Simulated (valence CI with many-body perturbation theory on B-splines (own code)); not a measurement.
# Level structure of Ra²⁵⁺

Computed by valence CI with perturbative core correlation (CI+MBPT): three valence electrons over a frozen Dirac-Fock core [Kr] 4d10 4f14, a basis of 11 s, 11 p, 10 d, 8 f, 5 g, 2 h functions for each j, with the one-electron correlation potential Σ1, the two-electron term Σ2, the three-electron term Σ3, Breit, model QED; selected CI, second order for the rest, scaled by the run's own slope (own B-spline code, finite nucleus).

No measured spectrum was set against this ion. As an estimate, levels hold to about 250 cm⁻¹ or 0.2 % of their energy and the worst to 1 %, as in measured heavy ions of charge 2 to 7. The list stops below the first excitations out of the core.

Levels 1 to 7 of 7, with energies above the lowest level, (5s^2 5p1/2) J=1/2. "Leading %" is the weight of the configuration and term that name the level; weights of strongly mixed levels are sums over their largest components and can fall short. In the jj column 3d3/2^4 stands for four electrons in 3d with j = 3/2. Lifetimes count E1, E2, E3, M1 and M2 decay at the calculated energies, and are blank where another channel may lead or the interval is too uncertain; long ones can be off by a factor of two.

| No. | Configuration | Term | J | E (cm⁻¹) | Leading % | g | Second component | Lifetime | Leading jj |
| --- | --- | --- | --- | --- | --- | --- | --- | --- | --- |
| 1 | 5s2.5p | 2P° | 1/2 | 0 | 100 | 0.663 |  |  | 5s^2 5p1/2 (100 %) |
| 2 | 5s2.5p | 2P° | 3/2 | 416980 | 99 | 1.332 |  | 1.40 μs | 5s^2 5p3/2 (99 %) |
| 3 | 5s.5p2 | 4P | 1/2 | 470510 | 58 | 2.197 | 28 % 5s.5p2 2S | 57.4 ps | 5s 5p1/2^2 (98 %) |
| 4 | 5s.5p2 | 4P | 3/2 | 829770 | 91 | 1.660 | 7 % 5s.5p2 2D | 343 ps | 5s 5p1/2 5p3/2 (99 %) |
| 5 | 5s.5p2 | 2D | 5/2 | 867410 | 58 | 1.363 | 41 % 5s.5p2 4P | 122 ps | 5s 5p1/2 5p3/2 (98 %) |
| 6 | 5s.5p2 | 2D | 3/2 | 917460 | 64 | 0.984 | 31 % 5s.5p2 2P | 5.18 ps | 5s 5p1/2 5p3/2 (96 %) |
| 7 | 5s.5p2 | 2P | 1/2 | 925640 | 70 | 1.234 | 27 % 5s.5p2 4P | 2.92 ps | 5s 5p1/2 5p3/2 (97 %) |

The ionisation energy to 5s2 1S_0 of the next ion comes out as 754.21 eV (NIST: 770 ± 40 eV (theoretical)). All 7 levels together are meant to be complete up to 958830 cm⁻¹.

Run time: the calculation behind this took 1.7 min of wall time on one thread of Arm Neoverse V1. The host was shared, so the time is rough.
